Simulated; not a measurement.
Reactions of C2H5ClSSi (`C=C(Cl)S[SiH3]`).

Gas-phase electronic energies from the program, PBE0-D4/def2-TZVP geometries. CCSD(T)/CBS is the MP2 limit (def2-TZVPP, def2-QZVPP) plus CCSD(T) − MP2 in def2-TZVPP, frozen cores. This one scheme is used for every species. Functionals use def2-TZVPP. B3LYP here is the variant with VWN-RPA as its local correlation; programs differ in this. For Br outer-core shells are correlated without core-valence functions, which leaves a few kJ/mol of doubt a bond. Scalar relativity is left out up to krypton. Each species was taken in one conformer, which may not be the lowest.

```csv
reaction,MP2/CBS(def2) (kJ/mol),B3LYP-D4 (kJ/mol),r2SCAN-D4 (kJ/mol),CCSD(T)/CBS(def2) (kJ/mol)
`C=C(Cl)S[SiH3]` + `[OH][AlH][CH2]F` → `F[CH2][AlH][O][SiH3]` + `C=C(S)Cl`,-47,-54,-49,-51
`C=C(Cl)S[SiH3]` + `B[SiH](F)F` → `B[Si](F)(F)[SiH3]` + `C=C(S)Cl`,77,58,57,65
`C=C(Cl)S[SiH3]` + `CCO` → `C=C(Cl)OCC` + `[SiH3]S`,11,-2,-6,4
`C=C(Cl)S[SiH3]` + `C=CS` → `C=CS[SiH3]` + `C=C(S)Cl`,1,1,1,0
`C=C(Cl)S[SiH3]` + `O[SiH3]` → `C=C(Cl)O[SiH3]` + `[SiH3]S`,26,9,7,17
`C=C(Cl)S[SiH3]` + `N[SiH](O)Cl` → `N[SiH](Cl)O[SiH3]` + `C=C(S)Cl`,-44,-51,-44,-47
`C=C(Cl)S[SiH3]` + `[OH][Al]([Cl])[Br]` → `[SiH3][O][Al]([Cl])[Br]` + `C=C(S)Cl`,-48,-54,-48,-52
`C=C(Cl)S[SiH3]` + `CO[SiH](O)Cl` → `CO[SiH](Cl)O[SiH3]` + `C=C(S)Cl`,-45,-51,-45,-49
```

Largest T1 diagnostic: 0.013, for `B[Si](F)(F)[SiH3]`.

Wall times of runs on species here (5 to 13 atoms): PBE0-D4/def2-TZVPP single point (19 runs), 0.75 to 11 s each on 2 to 4 threads, plus one NVIDIA H100 GPU for 3 of the runs; CCSD(T)/def2-QZVPP single point, 5.6 min on 4 threads. They ran on various AMD EPYC, Arm Neoverse and Intel Xeon processors (where recorded). Some hosts and some GPUs were shared, so the times are rough. The program was a development build.
